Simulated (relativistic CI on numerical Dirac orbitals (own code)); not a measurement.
Energy levels of Am XLVII

Computed by Dirac-Coulomb-Breit CI, separate exchange-only KLI orbitals for each configuration, model QED (radiative potential, 1s self-energy scaled to tabulated hydrogen-like ionisation energies), unscaled Slater integrals (own radial code, finite nucleus).

Configurations in the expansion (outside the closed core [Ar] 3d10): 4s2 4p6 4d10 4f3, 4s2 4p6 4d9 4f4, 4s2 4p6 4d10 4f2 5s, 4s2 4p5 4d10 4f4, 4s2 4p6 4d10 4f2 5p, 4s2 4p6 4d10 4f 5s2, 4s 4p6 4d10 4f4, 4s2 4p6 4d10 4f 5s 5p, 4s2 4p6 4d10 4f2 5d, 4s2 4p6 4d9 4f3 5s, 4s2 4p6 4d9 4f2 5s2, 4s2 4p6 4d10 4f2 6s, 4s 4p6 4d10 4f2 5s2. Levels of other configurations are missing.

The lowest level is 4s2 4p6 4d10 4f3 4I°_9/2, with 62 % of that term; Hund's rules for 4s2 4p6 4d10 4f3 give 4I° with J = 9/2, in agreement.

| No. | Configuration | Term | J | E (cm⁻¹) | % | Landé g | jj configuration (%) |
| --- | --- | --- | --- | --- | --- | --- | --- |
| 1 | 4s2 4p6 4d10 4f3 | 4I° | 9/2 | 0 | 62 | 0.804 | 4f5/2^3 (97) |
| 2 | 4s2 4p6 4d10 4f3 | 2D° | 3/2 | 64715 | 42 | 0.781 | 4f5/2^3 (96) |
| 3 | 4s2 4p6 4d10 4f3 | 4G° | 5/2 | 104981 | 45 | 0.790 | 4f5/2^3 (94) |
| 4 | 4s2 4p6 4d10 4f3 | 4I° | 11/2 | 125105 | 88 | 0.974 | 4f5/2^2 4f7/2 (98) |
| 5 | 4s2 4p6 4d10 4f3 | 2G° | 9/2 | 159709 | 35 | 0.995 | 4f5/2^2 4f7/2 (96) |
| 6 | 4s2 4p6 4d10 4f3 | 2K° | 13/2 | 178531 | 49 | 1.013 | 4f5/2^2 4f7/2 (90) |
| 7 | 4s2 4p6 4d10 4f3 | 4F° | 5/2 | 183438 | 64 | 0.981 | 4f5/2^2 4f7/2 (98) |
| 8 | 4s2 4p6 4d10 4f3 | 4S° | 3/2 | 185898 | 39 | 1.297 | 4f5/2^2 4f7/2 (98) |
| 9 | 4s2 4p6 4d10 4f3 | 2G° | 7/2 | 186433 | 54 | 0.994 | 4f5/2^2 4f7/2 (99) |
| 10 | 4s2 4p6 4d10 4f3 | 2K° | 15/2 | 209376 | 43 | 1.034 | 4f5/2^2 4f7/2 (91) |
| 11 | 4s2 4p6 4d10 4f3 | 4G° | 7/2 | 214567 | 62 | 1.058 | 4f5/2^2 4f7/2 (95) |
| 12 | 4s2 4p6 4d10 4f3 | 4D° | 1/2 | 235902 | 61 | 0.251 | 4f5/2^2 4f7/2 (99) |
| 13 | 4s2 4p6 4d10 4f3 | 4D° | 5/2 | 237115 | 39 | 1.105 | 4f5/2^2 4f7/2 (96) |
| 14 | 4s2 4p6 4d10 4f3 | 4D° | 3/2 | 237219 | 43 | 1.053 | 4f5/2^2 4f7/2 (94) |
| 15 | 4s2 4p6 4d10 4f3 | 2H° | 11/2 | 237282 | 41 | 1.044 | 4f5/2^2 4f7/2 (95) |
| 16 | 4s2 4p6 4d10 4f3 | 2H° | 9/2 | 255386 | 33 | 1.088 | 4f5/2^2 4f7/2 (81) |
| 17 | 4s2 4p6 4d10 4f3 | 4I° | 13/2 | 279910 | 58 | 1.032 | 4f5/2 4f7/2^2 (91) |
| 18 | 4s2 4p6 4d10 4f3 | 2H° | 9/2 | 311370 | 41 | 1.071 | 4f5/2 4f7/2^2 (96) |
| 19 | 4s2 4p6 4d10 4f3 | 4I° | 15/2 | 317801 | 52 | 1.072 | 4f5/2 4f7/2^2 (81) |
| 20 | 4s2 4p6 4d10 4f3 | 4F° | 7/2 | 319098 | 49 | 1.078 | 4f5/2 4f7/2^2 (95) |
| 21 | 4s2 4p6 4d10 4f3 | 2H° | 11/2 | 321338 | 71 | 1.082 | 4f5/2 4f7/2^2 (92) |
| 22 | 4s2 4p6 4d10 4f3 | 4S° | 3/2 | 332126 | 37 | 1.267 | 4f5/2 4f7/2^2 (96) |
| 23 | 4s2 4p6 4d10 4f3 | 4D° | 7/2 | 346534 | 63 | 1.277 | 4f5/2^2 4f7/2 (59) |
| 24 | 4s2 4p6 4d10 4f3 | 2D° | 5/2 | 350432 | 70 | 1.173 | 4f5/2 4f7/2^2 (97) |
| 25 | 4s2 4p6 4d10 4f3 | 2H° | 9/2 | 355643 | 42 | 1.074 | 4f5/2 4f7/2^2 (90) |
| 26 | 4s2 4p6 4d10 4f3 | 4G° | 11/2 | 366223 | 41 | 1.098 | 4f5/2 4f7/2^2 (96) |
| 27 | 4s2 4p6 4d10 4f3 | 2P° | 1/2 | 368040 | 61 | 0.397 | 4f5/2 4f7/2^2 (99) |
| 28 | 4s2 4p6 4d10 4f3 | 2I° | 13/2 | 373950 | 87 | 1.052 | 4f5/2 4f7/2^2 (99) |
| 29 | 4s2 4p6 4d10 4f3 | 2L° | 17/2 | 381314 | 100 | 1.052 | 4f5/2 4f7/2^2 (100) |
| 30 | 4s2 4p6 4d10 4f3 | 2D° | 3/2 | 386495 | 46 | 1.002 | 4f5/2 4f7/2^2 (96) |
| 31 | 4s2 4p6 4d10 4f3 | 2F° | 5/2 | 399663 | 50 | 0.987 | 4f5/2 4f7/2^2 (98) |
| 32 | 4s2 4p6 4d10 4f3 | 2F° | 7/2 | 430938 | 41 | 1.081 | 4f5/2 4f7/2^2 (64) |
| 33 | 4s2 4p6 4d10 4f3 | 2G° | 9/2 | 434536 | 76 | 1.100 | 4f5/2 4f7/2^2 (71) |
| 34 | 4s2 4p6 4d10 4f3 | 2K° | 15/2 | 446605 | 53 | 1.081 | 4f7/2^3 (89) |
| 35 | 4s2 4p6 4d10 4f3 | 2F° | 7/2 | 456432 | 55 | 1.072 | 4f5/2 4f7/2^2 (88) |
| 36 | 4s2 4p6 4d10 4f3 | 2G° | 9/2 | 477819 | 54 | 1.093 | 4f7/2^3 (76) |
| 37 | 4s2 4p6 4d10 4f3 | 2H° | 11/2 | 497279 | 53 | 1.112 | 4f7/2^3 (94) |
| 38 | 4s2 4p6 4d10 4f3 | 2D° | 3/2 | 498206 | 45 | 1.094 | 4f7/2^3 (98) |
| 39 | 4s2 4p6 4d10 4f3 | 2D° | 5/2 | 509839 | 52 | 1.087 | 4f7/2^3 (50) |
| 40 | 4s2 4p6 4d10 4f3 | 2F° | 5/2 | 601892 | 83 | 0.914 | 4f5/2 4f7/2^2 (51) |
| 41 | 4s2 4p6 4d10 4f3 | 2F° | 7/2 | 617920 | 67 | 1.107 | 4f7/2^3 (85) |
| 42 | 4s2 4p6 4d9 4f4 | 4H | 9/2 | 2506613 | 22 | 0.947 | 4d5/2^5 4f5/2^4 (92) |
| 43 | 4s2 4p6 4d9 4f4 | 4H | 7/2 | 2519964 | 21 | 0.817 | 4d5/2^5 4f5/2^4 (86) |
| 44 | 4s2 4p6 4d9 4f4 | 4I | 11/2 | 2543154 | 20 | 0.941 | 4d5/2^5 4f5/2^4 (88) |
| 45 | 4s2 4p6 4d9 4f4 | 6H | 5/2 | 2543355 | 27 | 0.710 | 4d5/2^5 4f5/2^4 (84) |

Energies count from the lowest computed level; ° marks odd parity. Filled j subshells are mostly left out of the jj labels.

The mean weight of the leading LS term, summed over parents, in these 45 levels is 52 %, and that of the leading jj configuration (from the same eigenvectors) 89 %, so the LS labels are nominal.

At this charge energies of transitions that change n are usually good to better than 1 %, and those within a shell (Δn = 0) to a few per cent.

LS names give the leading component of a level, which can be under half, so a name can repeat, a term be missing and a line seem to break the LS rules.

Timing: the calculation behind this took 3 s of wall time on one thread (processor not recorded).
